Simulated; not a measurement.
Reactions of FH₄IOSi₂ (`O[SiH](I)[SiH2]F`).

Gas-phase electronic energies from the program, PBE0-D4/def2-TZVP geometries. CCSD(T)/CBS adds triple-zeta CCSD(T) − MP2 to the extrapolated MP2 energy (def2 sets, frozen cores). This one scheme is used for every species. Functionals use def2-TZVPP. B3LYP here is the variant with VWN-RPA as its local correlation; programs differ in this. def2 core potentials past Kr. For I outer-core shells are correlated without core-valence functions, which leaves a few kJ/mol of doubt a bond. One conformer a species, not always the lowest.

| reaction | HF/CBS(def2) (kcal/mol) | ωB97M-V (kcal/mol) | B3LYP-D4 (kcal/mol) | ωB97X-V (kcal/mol) | CCSD(T)/CBS(def2) (kcal/mol) |
| --- | --- | --- | --- | --- | --- |
| `O[SiH](I)[SiH2]F` + HCl → `O[SiH](Cl)[SiH2]F` + HI | -4.1 | -3.3 | -2.9 | -3.3 | -1.6 |
| `O[SiH](I)[SiH2]F` → `O[SiH]` + `F[SiH2]I` | 39.2 | 40.3 | 42.5 | 45.3 | 43.1 |
| `O[SiH](I)[SiH2]F` + `F[Si](F)(F)F` → `O[SiH](F)[SiH2]F` + `F[Si](F)(F)I` | 8.1 | 5.4 | 5.5 | 5.0 | 7.1 |
| `O[SiH](I)[SiH2]F` + `CC(=O)O` → `CC(=O)O[SiH2]F` + `O[SiH2]I` | -30.8 | -27.0 | -24.4 | -25.3 | -26.3 |
| `O[SiH](I)[SiH2]F` + CH₄ → `C[SiH](O)I` + `F[SiH3]` | -6.0 | -4.9 | -2.0 | -3.4 | -3.8 |
| `O[SiH](I)[SiH2]F` → `O[SiH](F)[SiH2]I` | -4.5 | -6.0 | -5.4 | -5.7 | -5.9 |
| `O[SiH](I)[SiH2]F` + `O=CF` → `O[SiH](F)I` + `O=C[SiH2]F` | -34.7 | -31.5 | -29.5 | -29.1 | -32.6 |
| `O[SiH](I)[SiH2]F` → `O[SiH2]I` + `F[SiH]` | 41.2 | 42.7 | 45.1 | 48.0 | 45.9 |
| `O[SiH](I)[SiH2]F` + H–F → `O[SiH](F)[SiH2]F` + HI | -17.3 | -13.1 | -12.9 | -13.4 | -10.7 |

Largest T1 diagnostic: 0.016, for `O[SiH]`.

Wall-clock times of runs on species here (2 to 11 atoms): PBE0-D4/def2-TZVPP single point (21 runs), 0.15 to 14 s each; B97M-V/def2-TZVPP single point (19 runs), 0.45 to 29 s each; PBE0-D4/def2-TZVP relaxation (21 runs), 0.65 s to 1.9 min each; CCSD(T)/def2-TZVPP single point (21 runs), 0.25 s to 7.8 min each. They ran on 2 to 4 threads of various AMD EPYC, Arm Neoverse and Intel Xeon processors (where recorded). Some hosts were shared, so the times are rough. The program was a development build.
